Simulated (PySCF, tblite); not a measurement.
One entry of a table of gas-phase calculations, keyed by method. Lists by class give the value and the number of equivalent atoms.

```json
{
 "formula": "C7H13NOP",
 "smiles": "N#CCC[PH+]1CCOCC1",
 "charge": 1,
 "multiplicity": 1,
 "geometry_level": "GFN2-xTB",
 "atoms_angstrom": [
  ["N", 2.282, -2.545, 0.211],
  ["C", 2.604, -1.449, 0.256],
  ["C", 2.876, -0.032, 0.285],
  ["C", 1.846, 0.691, -0.602],
  ["P", 0.182, -0.04, -0.433],
  ["C", -0.37, -0.235, 1.28],
  ["C", -1.875, -0.581, 1.247],
  ["O", -2.63, 0.391, 0.576],
  ["C", -2.464, 0.399, -0.816],
  ["C", -1.091, 0.971, -1.233],
  ["H", 3.891, 0.156, -0.073],
  ["H", 2.817, 0.308, 1.323],
  ["H", 2.125, 0.618, -1.658],
  ["H", 1.787, 1.753, -0.342],
  ["H", 0.158, -1.283, -1.032],
  ["H", -0.224, 0.717, 1.803],
  ["H", 0.196, -1.021, 1.786],
  ["H", -2.265, -0.606, 2.267],
  ["H", -2.021, -1.572, 0.791],
  ["H", -2.591, -0.614, -1.228],
  ["H", -3.26, 1.037, -1.206],
  ["H", -1.001, 2.001, -0.873],
  ["H", -0.975, 0.961, -2.319]
 ],
 "electronic_structure_code": "PySCF",
 "results": {
  "GFN2-xTB geometry": {
   "point_group": "C1",
   "rotational_constants_GHz": [2.243, 0.728, 0.635]
  },
  "PBE0/pcSseg-1 ground state and GIAO shieldings, non-relativistic": {
   "homo_eV": -12.02,
   "lumo_eV": -4.25,
   "shift_vs_computed_TMS_C_by_class_ppm": [
    [121.1, 1],
    [68.6, 2],
    [21.6, 1],
    [19.1, 2],
    [11.4, 1]
   ],
   "shift_vs_computed_TMS_H_by_class_ppm": [
    [6.35, 1],
    [5.11, 2],
    [3.85, 2],
    [2.99, 2],
    [2.61, 2],
    [2.44, 2],
    [2.36, 2]
   ],
   "shielding_other_nuclei_by_class_ppm": [
    ["N", -53.1, 1],
    ["O", 283.1, 1],
    ["P", 339.8, 1]
   ],
   "charges_hirshfeld_e_by_atom": [-0.17, 0.1, -0.02, -0.07, 0.46, -0.09, 0.02, -0.12, 0.02, -0.09, 0.1, 0.08, 0.08, 0.08, 0.05, 0.07, 0.08, 0.08, 0.05, 0.05, 0.08, 0.07, 0.08]
  },
  "GFN2-xTB harmonic vibrations, gas phase": {
   "strongest_ir_bands_cm-1_km_per_mol_modes": [
    [831.7, 46.9, 1],
    [1002.1, 71.7, 1],
    [1171.5, 33.6, 1],
    [2405.6, 44.2, 1],
    [2414.1, 131.4, 1],
    [2869.3, 36.3, 1]
   ],
   "zpe_kcal_per_mol": 117.1
  }
 }
}
```

With B = h/(8π²I), that is 505.379 GHz u Å² over I, the principal moments of inertia are 225.4, 694.4 and 795.4 u Å² (most abundant isotopes); the inertial defect Ic − Ia − Ib is -124.4 u Å² (zero for a rigid planar frame, negative otherwise). The zero-point energy, half the sum of the 63 harmonic wavenumbers, equals 40960 cm⁻¹ or 490 kJ/mol. The rotational constants make it an asymmetric top with κ = (2B − A − C)/(A − C) = -0.88, nearer the prolate limit (−1).

 NMR classes are plain means over equivalent atoms (diastereotopic ones count apart unless rotation or inversion swaps them), as if these changed places fast; in this geometry the members of some classes differ.

One conformer stands for the species.

Wall-clock with 23 atoms in the input: PBE0/pcSseg-1 NMR shielding in PySCF, 40 s, on one thread of Intel Xeon 6975P-C. The hosts were shared with other jobs, which can slow a run.
